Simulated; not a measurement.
`O[SiH](S)Cl` + `C=C[SiH](O)[GeH2][OH]` → `C=C[Si@H](O)[Si@@H](O)Cl` + `[OH][GeH2][SH]`  (redistribution)

Calculated with an electronic-structure code (gas phase, PBE0-D4/def2-TZVP geometries, no zero-point term in ΔE). CBS: MP2 limit from def2 TZ/QZ plus the TZ coupled-cluster correction, frozen cores. DFT in def2-TZVPP. B3LYP here is the variant with VWN-RPA as its local correlation; programs differ in this. For Ge outer-core shells are correlated without core-valence functions, which leaves a few kJ/mol of doubt a bond. Scalar relativity is left out up to krypton. Each species was taken in one conformer, which may not be the lowest.

```csv
level,ΔE (kJ/mol)
PBE-D4,28.9
B3LYP,28.3
HF/def2-TZVPP,19.9
CCSD/CBS(def2),32.5
```

Problem. What does CCSD(T)/CBS give? (Best estimate.)

Solution. Computed: +33.4 kJ/mol. The listed levels differ from it by -4.5, -5.1, -13.5, -0.9 kJ/mol.

Largest T1 diagnostic among the species: 0.012.

In def2-TZVPP, CCSD(T) changes the Hartree–Fock value by +9.4 kJ/mol (the triples alone add +0.9 kJ/mol) and MP2 changes it by +12.9 kJ/mol.

CCSD(T)/CBS has its own doubt, a few kJ/mol and more with outer-core shells, so smaller differences from it don't rank the levels.

Wall-clock times of runs on species here (7 to 14 atoms): PBE-D4/def2-TZVPP single point (4 runs), 2.2 to 3.5 s each on 2 threads, plus one NVIDIA H100 GPU for 2 of the runs; PBE0-D4/def2-TZVP vibrational analysis (2 runs), 89 s to 1.8 min each on 2 threads. They ran on AMD EPYC 7R13 or Arm Neoverse V1. The hosts and some GPUs were shared, and the program was a development build.
